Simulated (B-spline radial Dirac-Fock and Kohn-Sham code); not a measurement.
Scattering functions of Tb³⁺

System: the Tb³⁺ ion in the configuration [Xe] 4f7 6p1 (not the ground configuration).

The run's input, task.json:

```json
{"items": [{
  "Z": 65,
  "q": 3,
  "cfg": [[1, 0, 2], [2, 0, 2], [2, 1, 6], [3, 0, 2], [3, 1, 6], [3, 2, 10], [4, 0, 2], [4, 1, 6], [4, 2, 10], [4, 3, 7], [5, 0, 2], [5, 1, 6], [6, 1, 1]],
  "A": 159,
  "rrms": 5.06,
  "do": ["scatter"],
  "s": [0.0, 0.05, 0.1, 0.15, 0.2, 0.25, 0.3, 0.35, 0.4, 0.45, 0.5, 0.6, 0.7, 0.8, 0.9, 1.0, 1.1, 1.2, 1.4, 1.6, 1.8, 2.0, 2.5, 3.0, 3.5, 4.0, 5.0, 6.0],
  "pz": [0, 0.1, 0.2, 0.3, 0.4, 0.5, 0.6, 0.8, 1.0, 1.2, 1.4, 1.6, 1.8, 2.0, 2.5, 3.0, 4.0, 5.0, 7.0, 10.0, 15.0, 20.0, 30.0, 40.0, 60.0, 100.0],
  "hv_scatter": [1000, 8047.8, 10000, 17479.3, 20000, 100000, 500000, 1000000]
}]}
```

Run with: `python xray_run.py task.json out`

Calculated with an atomic code on a B-spline grid, using Dirac-Fock orbitals of the configuration average with a finite nucleus. f₀ is the Fourier transform of the spherical electron density, S the Waller-Hartree incoherent function, and s = sin θ/λ.

```
s (Å⁻¹)      f₀       S
      0  62.000   0.000
   0.05  61.186   1.015
    0.1  59.082   3.093
   0.15  56.304   5.335
    0.2  53.238   7.669
   0.25  50.051   9.987
    0.3  46.874  12.206
   0.35  43.837  14.307
    0.4  41.027  16.277
   0.45  38.475  18.096
    0.5  36.168  19.756
    0.6  32.165  22.674
    0.7  28.780  25.235
    0.8  25.887  27.584
    0.9  23.436  29.777
      1  21.398  31.832
    1.1  19.730  33.759
    1.2  18.372  35.555
    1.4  16.302  38.730
    1.6  14.700  41.333
    1.8  13.269  43.436
      2  11.902  45.168
    2.5   8.878  48.495
      3   6.797  50.969
    3.5   5.601  52.892
      4   4.911  54.419
      5   3.980  56.648
      6   3.148  58.124
```

f₀ starts at the number of electrons, 62, and has fallen to half at s ≈ 0.63 Å⁻¹. The sum of ⟨r²⟩ over the electrons is 46.08 bohr².
